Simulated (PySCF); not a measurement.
# Atomic charges by several schemes

Compound: C7H13FO2.
Cartesian coordinates in Å at the GFN2-xTB level; atoms count from 1:
```
atom  x, y, z in Å
C1     2.810    0.752   -0.301
C2     2.040   -0.555   -0.169
C3     0.591   -0.314    0.247
C4    -0.139   -1.620    0.581
O5    -1.501   -1.378    0.858
C6    -2.132   -0.789   -0.257
C7    -1.445    0.531   -0.633
C8    -1.722    1.608    0.427
F9    -2.972    2.135    0.222
O10   -0.063    0.338   -0.838
H11    2.868    1.260    0.659
H12    3.821    0.563   -0.653
H13    2.308    1.403   -1.011
H14    2.036   -1.075   -1.128
H15    2.514   -1.200    0.573
H16    0.564    0.340    1.133
H17    0.280   -2.080    1.477
H18   -0.048   -2.314   -0.268
H19   -3.171   -0.612    0.025
H20   -2.093   -1.476   -1.116
H21   -1.830    0.890   -1.594
H22   -1.003    2.429    0.338
H23   -1.715    1.191    1.439
```

Density: PBE0/pcSseg-1 (PySCF); schemes: Mulliken, IAO, Hirshfeld and ESP-fitted. The structure is a single GFN2-xTB conformer in the gas phase; no vibrational or solvent corrections.

Q: Tabulate the Mulliken, IAO, Hirshfeld and ESP-fitted charges.

A: In e:

```json
{"atom": "C1", "environment": "methyl carbon", "Mulliken": "-0.262", "IAO": "-0.419", "Hirshfeld": "-0.119", "ESP-fitted": "-0.210"}
{"atom": "C2", "environment": "chain CH2 carbon", "Mulliken": "-0.223", "IAO": "-0.256", "Hirshfeld": "-0.070", "ESP-fitted": "-0.008"}
{"atom": "C3", "environment": "sp3 carbon bound to oxygen", "Mulliken": "-0.049", "IAO": "+0.074", "Hirshfeld": "+0.037", "ESP-fitted": "+0.300"}
{"atom": "C4", "environment": "sp3 carbon bound to oxygen", "Mulliken": "+0.151", "IAO": "-0.072", "Hirshfeld": "-0.008", "ESP-fitted": "-0.256"}
{"atom": "O5", "environment": "cyclic ether oxygen", "Mulliken": "-0.515", "IAO": "-0.397", "Hirshfeld": "-0.146", "ESP-fitted": "-0.242"}
{"atom": "C6", "environment": "sp3 carbon bound to oxygen", "Mulliken": "+0.098", "IAO": "-0.078", "Hirshfeld": "-0.008", "ESP-fitted": "-0.247"}
{"atom": "C7", "environment": "sp3 carbon bound to oxygen", "Mulliken": "-0.055", "IAO": "+0.052", "Hirshfeld": "+0.027", "ESP-fitted": "+0.181"}
{"atom": "C8", "environment": "sp3 C–F carbon", "Mulliken": "+0.208", "IAO": "+0.021", "Hirshfeld": "+0.011", "ESP-fitted": "+0.080"}
{"atom": "F9", "environment": "alkyl fluorine", "Mulliken": "-0.343", "IAO": "-0.328", "Hirshfeld": "-0.120", "ESP-fitted": "-0.255"}
{"atom": "O10", "environment": "cyclic ether oxygen", "Mulliken": "-0.510", "IAO": "-0.409", "Hirshfeld": "-0.132", "ESP-fitted": "-0.414"}
{"atom": "H11", "environment": "methyl hydrogen", "Mulliken": "+0.105", "IAO": "+0.134", "Hirshfeld": "+0.038", "ESP-fitted": "+0.047"}
{"atom": "H12", "environment": "methyl hydrogen", "Mulliken": "+0.116", "IAO": "+0.143", "Hirshfeld": "+0.042", "ESP-fitted": "+0.068"}
{"atom": "H13", "environment": "methyl hydrogen", "Mulliken": "+0.127", "IAO": "+0.151", "Hirshfeld": "+0.037", "ESP-fitted": "+0.057"}
{"atom": "H14", "environment": "methylene hydrogen", "Mulliken": "+0.123", "IAO": "+0.142", "Hirshfeld": "+0.039", "ESP-fitted": "+0.035"}
{"atom": "H15", "environment": "methylene hydrogen", "Mulliken": "+0.118", "IAO": "+0.134", "Hirshfeld": "+0.042", "ESP-fitted": "+0.017"}
{"atom": "H16", "environment": "methine hydrogen", "Mulliken": "+0.105", "IAO": "+0.111", "Hirshfeld": "+0.031", "ESP-fitted": "+0.025"}
{"atom": "H17", "environment": "methylene hydrogen", "Mulliken": "+0.121", "IAO": "+0.153", "Hirshfeld": "+0.050", "ESP-fitted": "+0.143"}
{"atom": "H18", "environment": "methylene hydrogen", "Mulliken": "+0.096", "IAO": "+0.118", "Hirshfeld": "+0.034", "ESP-fitted": "+0.129"}
{"atom": "H19", "environment": "methylene hydrogen", "Mulliken": "+0.133", "IAO": "+0.160", "Hirshfeld": "+0.051", "ESP-fitted": "+0.162"}
{"atom": "H20", "environment": "methylene hydrogen", "Mulliken": "+0.108", "IAO": "+0.123", "Hirshfeld": "+0.036", "ESP-fitted": "+0.141"}
{"atom": "H21", "environment": "methine hydrogen", "Mulliken": "+0.126", "IAO": "+0.159", "Hirshfeld": "+0.048", "ESP-fitted": "+0.092"}
{"atom": "H22", "environment": "methylene hydrogen", "Mulliken": "+0.113", "IAO": "+0.143", "Hirshfeld": "+0.042", "ESP-fitted": "+0.068"}
{"atom": "H23", "environment": "methylene hydrogen", "Mulliken": "+0.111", "IAO": "+0.143", "Hirshfeld": "+0.038", "ESP-fitted": "+0.087"}
```

Mean size of the charges over all atoms: IAO 0.170 e, Mulliken 0.170 e, ESP-fitted 0.142 e, Hirshfeld 0.053 e. Each set sums to the total charge, 0, to within 0.001 e. The IAO scheme projects the occupied orbitals on a minimal set of polarised atomic orbitals and counts the electrons in each atom's part of it. The ESP scheme fits charges at the nuclei, held to the total charge, to the electrostatic potential on points at 1.4 to 2.0 times the van der Waals radii.

Lowest charge. The schemes don't all agree: Mulliken O5 (-0.515); IAO C1 (-0.419); Hirshfeld O5 (-0.146); ESP-fitted O10 (-0.414).

Highest charge. The schemes don't all agree: Mulliken C8 (+0.208); IAO H19 (+0.160); Hirshfeld H19 (+0.051); ESP-fitted C3 (+0.300).

Q: Sum the charges by element, for elements with more than one atom.

A: 
| element | atoms | Mulliken | IAO | Hirshfeld | ESP-fitted |
| --- | --- | --- | --- | --- | --- |
| C | 7 | -0.132 | -0.677 | -0.130 | -0.160 |
| O | 2 | -1.026 | -0.806 | -0.278 | -0.656 |
| H | 13 | +1.501 | +1.812 | +0.529 | +1.071 |

Q: How closely do the schemes follow one another over all atoms?

A: Correlation coefficient and root-mean-square difference: IAO with Hirshfeld 0.99, 0.139 e; Mulliken with Hirshfeld 0.92, 0.153 e; Mulliken with IAO 0.90, 0.093 e; Hirshfeld with ESP-fitted 0.81, 0.129 e; IAO with ESP-fitted 0.81, 0.121 e; Mulliken with ESP-fitted 0.63, 0.170 e.

The PBE0/pcSseg-1 NMR shielding run behind this (23 atoms in its input) took 50 s of wall time on one thread (processor not recorded).
